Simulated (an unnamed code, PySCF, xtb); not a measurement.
Reaction R1 + R2 → P1 + P2, each structure at its B3LYP-D3(BJ)/def2-SVP stationary point, reached from a drawn start (curvature not checked).
R1, F2H6O2Si3 (SMILES F[Si](F)(O[SiH3])O[SiH3]) (charge 0, multiplicity 1):
```xyz
13

F      0.81736     2.30111    -0.37404
Si     0.15975     0.92552    -0.88111
F      0.38008     0.87870    -2.46946
O     -1.42525     0.91240    -0.55013
Si    -2.58881     0.03951     0.27811
O      0.91280    -0.32913    -0.17735
Si     2.32994    -0.89743     0.50664
H     -2.70310    -1.32511    -0.30537
H     -3.87600     0.76609     0.13973
H     -2.20982    -0.06427     1.71443
H      2.44478    -0.38443     1.89866
H      3.49809    -0.44192    -0.29582
H      2.26029    -2.38113     0.51581
```
P1, FH7O3Si3 (SMILES O[Si](F)(O[SiH3])O[SiH3]) (charge 0, multiplicity 1):
```xyz
14

O      0.05028     2.14862    -0.74126
Si    -0.20221     1.01044     0.41311
F     -0.14161     1.70227     1.87036
O     -1.66218     0.29019     0.28237
Si    -2.30427    -1.25067     0.20212
O      0.98586    -0.09809     0.28799
Si     2.50243    -0.33787    -0.37074
H     -0.55911     2.89356    -0.79381
H     -3.77986    -1.11504     0.08980
H     -1.95788    -2.01899     1.42982
H     -1.77244    -1.96368    -0.99304
H      3.04099    -1.60121     0.19750
H      3.40142     0.79731    -0.02306
H      2.39849    -0.45676    -1.85117
```
P2: HF (SMILES F), charge 0, multiplicity 1.
R2, H2O (SMILES O) (charge 0, multiplicity 1, Z-matrix in Å and degrees):
```
O
H 1 0.9667
H 1 0.9667 2 103.09
```

P less R. No zero-point or thermal terms. One arrangement of each flexible species, with no search for the lowest.

Programs: unnamed code (Gaussian basis) for Hartree–Fock, density functionals and correlated methods; PySCF for the D3/D4 terms; xtb for the GFN methods. All values are computed, each at the level named.

One of these levels gives 10.58 kcal/mol for the reaction energy. Which?
A) HF/aug-cc-pV(T+d)Z
B) PBE-D3(BJ)/def2-TZVPPD
C) GFN2-xTB
D) r2SCAN/def2-TZVPPD

A, HF/aug-cc-pV(T+d)Z. The others give 12.31 (GFN2-xTB), 8.72 (PBE-D3(BJ)/def2-TZVPPD), 9.59 (r2SCAN/def2-TZVPPD)

The unnamed code is a quantum-chemistry and plane-wave program.
